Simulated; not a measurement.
K5+, configuration [Ne] 3s2 3p2.

Calculated with a radial shooting solver on a logarithmic mesh with Libxc functionals: non-relativistic Kohn-Sham, MS2 meta-GGA, spin-unpolarised, spherical densities, point nucleus; meta-GGA in the generalised Kohn-Sham scheme.

Energy parts (eV):
total: -16096.962
kinetic: 16082.996
electron-nucleus: -37019.106
Hartree: 5680.399
exchange-correlation: -841.252

Orbitals (lengths in bohr, moments of r in powers of bohr):
[
 {"orbital": "1s", "occ.": "2", "eigenvalue (eV)": "-3606.085", "<r^2>": "0.008909"},
 {"orbital": "2s", "occ.": "2", "eigenvalue (eV)": "-442.0252", "<r^2>": "0.1766"},
 {"orbital": "2p", "occ.": "6", "eigenvalue (eV)": "-368.4100", "<r^2>": "0.1506"},
 {"orbital": "3s", "occ.": "2", "eigenvalue (eV)": "-108.1690", "<r^2>": "1.495"},
 {"orbital": "3p", "occ.": "2", "eigenvalue (eV)": "-88.9579", "<r^2>": "1.661"},
 {"orbital": "3d", "occ.": "0", "eigenvalue (eV)": "-60.8437", "<r^2>": "1.945"},
 {"orbital": "4s", "occ.": "0", "eigenvalue (eV)": "-42.0215", "<r^2>": "7.393"},
 {"orbital": "4p", "occ.": "0", "eigenvalue (eV)": "-36.4435", "<r^2>": "8.586"}
]

The highest occupied level is 3p at -88.958 eV. Virial ratio -V/T = 2.00087. Summed over all electrons, <r^2> = 7.587 bohr^2, which gives a Langevin (diamagnetic) susceptibility term of -6.01 x 10^-6 cm^3/mol.

Time and hardware: the run behind this needed 0.06 s of wall time on one thread (processor not recorded).
